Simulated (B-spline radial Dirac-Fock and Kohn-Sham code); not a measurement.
## Magnetic form factor of the 4f shell of U⁴⁵⁺

System: the U⁴⁵⁺ ion, [Kr] 4d10 4f1.

Level of theory: Dirac-Fock orbitals of the configuration average with a finite nucleus; an atomic code on a B-spline grid. ⟨j_K⟩ is the integral of the 4f radial density with the spherical Bessel function j_K(4πsr), s = sin θ/λ.

Hund's rules give S = 1/2, L = 3, J = 5/2 for 4f1, so g = 0.857, and the dipole approximation is F = ⟨j0⟩ + C₂⟨j2⟩ with C₂ = (2 − g)/g = 1.333.

| s (Å⁻¹) | ⟨j0⟩ | ⟨j2⟩ | ⟨j4⟩ | ⟨j6⟩ | F (dipole) |
| --- | --- | --- | --- | --- | --- |
| 0 | 1.0000 | 0.0000 | 0.0000 | 0.0000 | 1.0000 |
| 0.07 | 0.9964 | 0.0014 | 0.0000 | 0.0000 | 0.9983 |
| 0.08 | 0.9953 | 0.0019 | 0.0000 | 0.0000 | 0.9978 |
| 0.1 | 0.9926 | 0.0029 | 0.0000 | 0.0000 | 0.9966 |
| 0.12 | 0.9894 | 0.0042 | 0.0000 | 0.0000 | 0.9950 |
| 0.15 | 0.9835 | 0.0066 | 0.0000 | 0.0000 | 0.9923 |
| 0.19 | 0.9736 | 0.0105 | 0.0000 | 0.0000 | 0.9876 |
| 0.23 | 0.9616 | 0.0153 | 0.0001 | 0.0000 | 0.9819 |
| 0.28 | 0.9435 | 0.0223 | 0.0002 | 0.0000 | 0.9733 |
| 0.34 | 0.9178 | 0.0323 | 0.0004 | 0.0000 | 0.9609 |
| 0.42 | 0.8772 | 0.0478 | 0.0009 | 0.0000 | 0.9410 |
| 0.52 | 0.8176 | 0.0700 | 0.0021 | 0.0000 | 0.9110 |
| 0.64 | 0.7363 | 0.0991 | 0.0046 | 0.0001 | 0.8684 |
| 0.78 | 0.6328 | 0.1337 | 0.0092 | 0.0004 | 0.8111 |
| 0.95 | 0.5037 | 0.1724 | 0.0179 | 0.0011 | 0.7336 |
| 1.17 | 0.3455 | 0.2105 | 0.0337 | 0.0033 | 0.6262 |
| 1.44 | 0.1848 | 0.2321 | 0.0580 | 0.0085 | 0.4943 |

Radial moments of the shell: ⟨r²⟩ = 0.1004, ⟨r⁴⟩ = 0.01586, ⟨r⁶⟩ = 0.003631 in powers of bohr.

Values without a named source are computed, but for edge energies of neutral atoms, which are taken from tables.
